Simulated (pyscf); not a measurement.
**O=CH–GeH₂•, doublet**

Gas-phase minimum from PySCF at ωB97X-D3(BJ)/def2-SVP, one conformer. Other isomers of O=CH–GeH₂• were not searched in full and may lie lower. The Ge atom, which has only single bonds, is pyramidal.

```
C
O 1 1.2050
H 1 1.1232 2 121.03
Ge 1 1.9819 3 117.02 2 178.27
H 4 1.5376 1 111.10 3 158.57
H 4 1.5427 5 112.10 1 125.86
```
Charge 0, spin multiplicity 2.

Properties at ωB97X-D3(BJ)/def2-SVP:

```yaml
harmonic_wavenumbers_unscaled: 178, 275, 454, 498, 693, 824, 891, 1372, 1810, 2145, 2181, 2901 cm⁻¹
zero_point_energy: 20.3 kcal/mol
rotational_symmetry_number: 1
Entropy of this conformer at 298 K and 1 atm, rigid rotor and harmonic oscillator, modes under 100 cm⁻¹ raised to 100: 296.9 J/(mol K)
dipole_moment: 2.07 D
Spin expectation value S2: 0.762
```

Single-point totals, which compare only within one level (frozen core for MP2 and CC):

```csv
level,total energy (hartree)
ωB97X-D3(BJ)/def2-TZVP,-2192.08989
PBE/def2-TZVP,-2191.66937
r²SCAN/def2-TZVP,-2192.04318
B3LYP-D3(BJ)/def2-TZVP,-2192.16861
PBE0-D3(BJ)/def2-TZVP,-2191.72218
M06-2X/def2-TZVP,-2192.06202
ωB97M-D3(BJ)/def2-TZVP,-2192.15632
UHF/def2-TZVPP,-2189.82910
MP2/def2-TZVPP,-2190.44844
CCSD/def2-TZVPP,-2190.46875
CCSD(T)/def2-TZVPP,-2190.49545
```

Soft torsions are taken as harmonic, which can shift the entropy by several J/(mol K). The CCSD(T) − MP2 part came from the unnamed code, without density fitting, on the same reference. The frozen core leaves the outer d or s,p core shells of the metals and heavy elements correlated in the MP2 and CC values, and def2-TZVPP describes them poorly, so these totals are far from the basis limit. Elements up to Kr have no core potential and no relativistic terms here.
